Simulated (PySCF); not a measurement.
## Successive ionisation energies of plutonium

Calculated with PySCF 2.14, two-component X2C-1e (Gaussian nucleus, no Breit or QED terms), each ion in its own even-tempered basis; GMP2 freezes the deep shells of the larger ions and drops the highest virtual spinors; eV.

```json
{"ion": "Pu⁷²⁺", "configuration": "[Ar] 3d4", "GHF (spin-free)": "9017.2", "GHF (screened spin-orbit)": "9138.2", "GMP2 (screened spin-orbit)": "9139.1", "NIST": "9130 ± 70", "kind": "theoretical"}
{"ion": "Pu⁷³⁺", "configuration": "[Ar] 3d3", "GHF (spin-free)": "9203.9", "GHF (screened spin-orbit)": "9322.0", "GMP2 (screened spin-orbit)": "9322.9", "NIST": "9310 ± 90", "kind": "theoretical"}
{"ion": "Pu⁷⁴⁺", "configuration": "[Ar] 3d2", "GHF (spin-free)": "9391.8", "GHF (screened spin-orbit)": "9523.8", "GMP2 (screened spin-orbit)": "9523.7", "NIST": "9520 ± 90", "kind": "theoretical"}
{"ion": "Pu⁷⁵⁺", "configuration": "[Ar] 3d1", "GHF (spin-free)": "9569.6", "GHF (screened spin-orbit)": "9710.6", "GMP2 (screened spin-orbit)": "9710.3", "NIST": "9700 ± 100", "kind": "theoretical"}
{"ion": "Pu⁷⁶⁺", "configuration": "[Ar]", "GHF (spin-free)": "10540.6", "GHF (screened spin-orbit)": "10235.9", "GMP2 (screened spin-orbit)": "10237.1", "NIST": "10230 ± 110", "kind": "theoretical"}
{"ion": "Pu⁷⁷⁺", "configuration": "[Ne] 3s2 3p5", "GHF (spin-free)": "10700.3", "GHF (screened spin-orbit)": "10397.5", "GMP2 (screened spin-orbit)": "10398.7", "NIST": "10390 ± 120", "kind": "theoretical"}
{"ion": "Pu⁷⁸⁺", "configuration": "[Ne] 3s2 3p4", "GHF (spin-free)": "10860.9", "GHF (screened spin-orbit)": "10574.0", "GMP2 (screened spin-orbit)": "10574.7", "NIST": "10570 ± 120", "kind": "theoretical"}
{"ion": "Pu⁷⁹⁺", "configuration": "[Ne] 3s2 3p3", "GHF (spin-free)": "11075.7", "GHF (screened spin-orbit)": "10737.7", "GMP2 (screened spin-orbit)": "10738.5", "NIST": "10730 ± 140", "kind": "theoretical"}
{"ion": "Pu⁸⁰⁺", "configuration": "[Ne] 3s2 3p2", "GHF (spin-free)": "11238.2", "GHF (screened spin-orbit)": "12080.9", "GMP2 (screened spin-orbit)": "12082.8", "NIST": "12060 ± 150", "kind": "theoretical"}
{"ion": "Pu⁸¹⁺", "configuration": "[Ne] 3s2 3p1", "GHF (spin-free)": "11402.2", "GHF (screened spin-orbit)": "12278.4", "GMP2 (screened spin-orbit)": "12278.2", "NIST": "12260 ± 160", "kind": "theoretical"}
{"ion": "Pu⁸²⁺", "configuration": "[Ne] 3s2", "GHF (spin-free)": "12676.4", "GHF (screened spin-orbit)": "12673.4", "GMP2 (screened spin-orbit)": "12677.5", "NIST": "12660 ± 170", "kind": "theoretical"}
{"ion": "Pu⁸³⁺", "configuration": "[Ne] 3s1", "GHF (spin-free)": "12861.2", "GHF (screened spin-orbit)": "12858.1", "GMP2 (screened spin-orbit)": "12859.0", "NIST": "12840 ± 190", "kind": "theoretical"}
```
